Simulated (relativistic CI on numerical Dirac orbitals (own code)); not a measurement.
**Electric-dipole transitions in Rn5+**

Calculated at this level of theory: Dirac-Coulomb-Breit CI, orbitals from a KLI potential per configuration, model QED (radiative potential, 1s self-energy scaled to tabulated hydrogen-like ionisation energies), valence Slater integrals scaled by 0.85, P86 correlation energy added to each configuration (own radial code, finite nucleus).

Configurations in the expansion (outside the closed core [Xe] 4f14): 5d¹⁰6s²6p, 5d¹⁰6s6p², 5d¹⁰6s²6d, 5d¹⁰6p³, 5d¹⁰6s²5f, 5d¹⁰6s6p6d, 5d¹⁰6s²6f, 5d¹⁰6s²7s, 5d¹⁰6s²7p, 5d¹⁰6s²6g, 5d¹⁰6s6p6f, 5d¹⁰6s²7d, 5d¹⁰6s²8s, 5d¹⁰6s6p5f, 5d¹⁰6s6p6g, 5d¹⁰6s²8p, 5d¹⁰6s6p7s, 5d¹⁰6s²5g, 5d⁹6s²6p5f, 5d¹⁰6p²5f, 5d¹⁰6p²6d, 5d¹⁰6s5f², 5d¹⁰6s6d², 5d¹⁰6s²8d, 5d¹⁰6s6p7p, 5d⁹6s²6p², 5d¹⁰6p²6f, 5d¹⁰6s6p7d, 5d¹⁰6s6p8s, 5d¹⁰6p5f², 5d¹⁰5f²6d, 5d¹⁰5f³, 5d¹⁰5f²6f, 5d¹⁰5f²7s, 5d¹⁰6p6d², 5d¹⁰6d³, 5d¹⁰5f6d², 5d¹⁰6d²6f, 5d¹⁰6d²7s, 5d¹⁰6s5f6d, 5d¹⁰6p6f², 5d¹⁰6d6f², 5d¹⁰5f6f², 5d¹⁰6f³, 5d¹⁰6f²7s, 5d¹⁰6p5g², 5d¹⁰5g²6d, 5d¹⁰5f5g², 5d¹⁰5g²6f, 5d¹⁰5g²7s. Double excitations out of closed p, d and f shells are left out; levels of such configurations are missing from the list, as are those of other unlisted configurations, and high levels can miss mixing partners. These lack a partner that the ground configuration has and come out too high: 5d⁹6s²6p5f, 5d⁹6s²6p², 5d¹⁰6s²7p, 5d¹⁰6s²6g, 5d¹⁰6s²7d.

```tsv
λ vac (nm)	Lower	Upper	A (s⁻¹)	log gf	S velocity/length
24.799	5d¹⁰6s²6p ²P°3/2 [2]	5d⁹6s²6p² ²D5/2 [148]	3.11e+10	0.24	0.65
45.738	5d¹⁰6s²5f ²F°5/2 [10]	5d¹⁰6s²6g ²G7/2 [111]	9.63e+09	0.38	0.86
45.855	5d¹⁰6s²5f ²F°7/2 [11]	5d¹⁰6s²6g ²G9/2 [110]	1.02e+10	0.51	0.84
47.329	5d¹⁰6s6p² ²D3/2 [6]	5d¹⁰6s6p6d ²F°5/2 [77]	1.39e+10	0.45	0.84
49.040	5d¹⁰6s6p² ⁴P3/2 [4]	5d¹⁰6s6p6d ⁴D°3/2 [51]	1.62e+10	0.37	0.92
49.073	5d¹⁰6s6p² ⁴P3/2 [4]	5d¹⁰6s6p6d ⁴D°5/2 [50]	7.67e+09	0.22	0.94
50.288	5d¹⁰6s6p² ⁴P1/2 [3]	5d¹⁰6s6p6d ⁴D°1/2 [29]	2.69e+10	0.31	0.91
50.526	5d¹⁰6s6p² ⁴P1/2 [3]	5d¹⁰6s6p6d ⁴D°3/2 [27]	1.83e+10	0.45	0.91
51.370	5d¹⁰6s²6p ²P°1/2 [1]	5d¹⁰6s²6d ²D3/2 [9]	1.99e+10	0.50	0.67
51.668	5d¹⁰6s6p² ⁴P5/2 [5]	5d¹⁰6s6p6d ⁴D°5/2 [50]	1.66e+10	0.60	0.92
51.842	5d¹⁰6s6p² ⁴P5/2 [5]	5d¹⁰6s6p6d ⁴D°7/2 [47]	1.71e+10	0.74	0.92
51.948	5d¹⁰6s6p² ²P1/2 [7]	5d¹⁰6s6p6d ²D°3/2 [66]	1.64e+10	0.42	0.88
53.385	5d¹⁰6s6p5f ⁴G9/2 [28]	5d¹⁰6s5f6d ⁴H°11/2 [215]	1.16e+10	0.77	0.90
53.441	5d¹⁰6s6p5f ²F7/2 [24]	5d¹⁰6s5f6d ⁴H°9/2 [209]	1.07e+10	0.66	0.89
54.118	5d¹⁰6s6p² ⁴P5/2 [8]	5d¹⁰6s6p7s ²P°3/2 [75]	1.29e+10	0.35	0.80
56.126	5d¹⁰6s²6p ²P°3/2 [2]	5d¹⁰6s²7s ²S1/2 [15]	1.63e+10	0.19	0.78
56.592	5d¹⁰6s²5f ²F°5/2 [10]	5d¹⁰6s²5g ²G7/2 [87]	2.17e+10	0.92	0.80
57.051	5d¹⁰6s²5f ²F°7/2 [11]	5d¹⁰6s²5g ²G9/2 [85]	2.28e+10	1.05	0.79
57.469	5d¹⁰6s²7s ²S1/2 [15]	5d¹⁰6s6p7s ²P°3/2 [97]	2.04e+10	0.61	0.78
57.646	5d¹⁰6s²5f ²F°7/2 [11]	5d¹⁰6s6p5f ²D5/2 [83]	1.34e+10	0.60	0.78
57.672	5d¹⁰6s²6d ²D3/2 [9]	5d¹⁰6s6p6d ²F°5/2 [77]	2.90e+10	0.94	0.93
57.703	5d¹⁰6s²5f ²F°5/2 [10]	5d¹⁰6s6p5f ²D3/2 [82]	1.56e+10	0.49	0.77
57.756	5d¹⁰6s²7p ²P°3/2 [18]	5d¹⁰6s6p7p ²D5/2 [151]	1.17e+10	0.55	0.74
57.996	5d¹⁰6s6p² ²P3/2 [14]	5d¹⁰6p³ ²P°3/2 [91]	3.53e+10	0.85	0.90
58.305	5d¹⁰6s²6d ²D5/2 [12]	5d¹⁰6s6p6d ²D°5/2 [84]	1.33e+10	0.61	0.93
58.326	5d¹⁰6s6p² ⁴P3/2 [4]	5d¹⁰6s6p6d ⁴P°5/2 [32]	6.17e+09	0.28	0.88
58.854	5d¹⁰6s6p² ²D3/2 [6]	5d¹⁰6p³ ²D°3/2 [39]	9.52e+09	0.30	0.86
59.169	5d¹⁰6s²6p ²P°3/2 [2]	5d¹⁰6s6p² ²P3/2 [14]	1.83e+10	0.59	0.56
59.370	5d¹⁰6s6p² ²S1/2 [13]	5d¹⁰6s6p6d ²P°3/2 [86]	1.79e+10	0.58	0.86
59.373	5d¹⁰6s6p² ⁴P5/2 [8]	5d¹⁰6s6p6d ²F°7/2 [61]	1.29e+10	0.74	0.94
60.579	5d¹⁰6s²6p ²P°1/2 [1]	5d¹⁰6s6p² ²P1/2 [7]	1.34e+10	0.17	0.52
60.993	5d¹⁰6s6p² ⁴P5/2 [8]	5d¹⁰6s6p6d ²D°5/2 [60]	1.58e+10	0.72	0.92
61.209	5d¹⁰6s²6d ²D5/2 [12]	5d¹⁰6s6p6d ²F°7/2 [78]	2.92e+10	1.12	0.92
61.272	5d¹⁰6s²5f ²F°7/2 [11]	5d¹⁰6s6p5f ²F7/2 [74]	1.21e+10	0.74	0.88
61.282	5d¹⁰6s²5f ²F°5/2 [10]	5d¹⁰6s6p5f ²F5/2 [73]	1.19e+10	0.60	0.87
61.310	5d¹⁰6s6p² ²P3/2 [14]	5d¹⁰6s6p6d ²D°5/2 [84]	2.64e+10	0.95	0.86
61.877	5d¹⁰6s6p² ²P1/2 [7]	5d¹⁰6p³ ²D°3/2 [39]	1.37e+10	0.50	0.87
61.967	5d¹⁰6s6p² ²D3/2 [6]	5d¹⁰6s6p6d ²F°5/2 [36]	9.83e+09	0.53	0.94
62.266	5d¹⁰6s²6p ²P°3/2 [2]	5d¹⁰6s²6d ²D5/2 [12]	1.56e+10	0.74	0.62
62.282	5d¹⁰6s6p² ⁴P3/2 [4]	5d¹⁰6s6p6d ²D°5/2 [22]	7.24e+09	0.40	0.91
63.493	5d¹⁰6p³ ²D°3/2 [39]	5d¹⁰6p²6d ²F5/2 [206]	1.82e+10	0.82	0.90
63.601	5d¹⁰6s6p² ⁴P5/2 [5]	5d¹⁰6s6p6d ⁴F°7/2 [25]	5.92e+09	0.46	0.91
64.329	5d¹⁰6s6p5f ⁴G11/2 [48]	5d¹⁰6s5f6d ⁴H°13/2 [221]	1.29e+10	1.05	0.84
67.549	5d¹⁰6s6p6d ⁴F°9/2 [40]	5d¹⁰6s6p6f ⁴G11/2 [193]	8.59e+09	0.85	0.94
170.31	5d¹⁰6s²7p ²P°3/2 [18]	5d¹⁰6s²7d ²D5/2 [49]	1.44e+09	0.58	0.99
```

Terms are leading LS components. Brackets give the number of a level in order of energy, since labels repeat. The list gives strong lines, with weight on those to low levels, among the lowest 298 of 2149 levels, so that lines to higher ones, which can be the strongest, are missing. Levels whose partners in the same complex of configurations lie outside the list can be far off, and so can their lines. Rates are taken at the computed energies, electric ones in the length gauge. A velocity-to-length ratio far from 1 marks an uncertain rate.

At this charge configurations can still be misplaced by up to about 7 % of their energy. Levels and lines within the n = 5 or 6 shells can be off by up to 10 % or somewhat more, and those that change n by about 2 %, since core polarisation is missing. Levels that differ in their count of f electrons can be misplaced by several ten thousand cm⁻¹, since the correlation energy of f electrons is missing or only estimated; rates across such gaps can be off by orders of magnitude.

LS names give the leading component of a level, which can be under half, so a name can repeat, a term be missing and a line seem to break the LS rules.

Time and hardware: the run behind this took 9.9 s on one thread of AMD EPYC 7R43 (Zen 3). The host was shared with other jobs, which can slow a run.
